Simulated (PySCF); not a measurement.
## Cost of response and excited-state runs on `O=C(O)C[C@H](F)Cl`, C₃H₄ClFO₂

Molfile (atoms numbered from 1):
```
C3H4ClFO2
     RDKit          3D

 11 10  0  0  0  0  0  0  0  0999 V2000
    0.3664   -0.8648   -1.6993 O   0  0  0  0  0  0  0  0  0  0  0  0
    0.3499    0.1946   -1.1315 C   0  0  0  0  0  0  0  0  0  0  0  0
    0.9445    1.2911   -1.6040 O   0  0  0  0  0  0  0  0  0  0  0  0
   -0.3712    0.4560    0.1648 C   0  0  0  0  0  0  0  0  0  0  0  0
   -0.4702   -0.7891    1.0120 C   0  0  2  0  0  0  0  0  0  0  0  0
   -1.3479   -0.5870    2.0203 F   0  0  0  0  0  0  0  0  0  0  0  0
    1.1268   -1.2026    1.6940 Cl  0  0  0  0  0  0  0  0  0  0  0  0
    1.3515    1.0451   -2.4500 H   0  0  0  0  0  0  0  0  0  0  0  0
   -1.3969    0.7772   -0.0859 H   0  0  0  0  0  0  0  0  0  0  0  0
    0.1045    1.2726    0.7244 H   0  0  0  0  0  0  0  0  0  0  0  0
   -0.7845   -1.6580    0.4168 H   0  0  0  0  0  0  0  0  0  0  0  0
  1  2  2  0
  2  3  1  0
  2  4  1  0
  4  5  1  0
  5  6  1  0
  5  7  1  0
  3  8  1  0
  4  9  1  0
  4 10  1  0
  5 11  1  6
M  END
```

PySCF with density fitting, on 1 thread of an Arm Neoverse V2, shared host. Command: `OMP_NUM_THREADS=1 python excited_run.py task.json out`

Task: How long does this run take, and how much memory?
- excited states, PBE0/def2-TZVP; Tamm-Dancoff; spin-orbit couplings; 6 states; 4 triplets; quadratic response for 4 states

Result: 
| run | level | basis functions | wall time | peak memory (GiB) |
| --- | --- | --- | --- | --- |
| excited states | PBE0/def2-TZVP | 247 | 37 s | 0.9 |

Times from a shared host are rough.
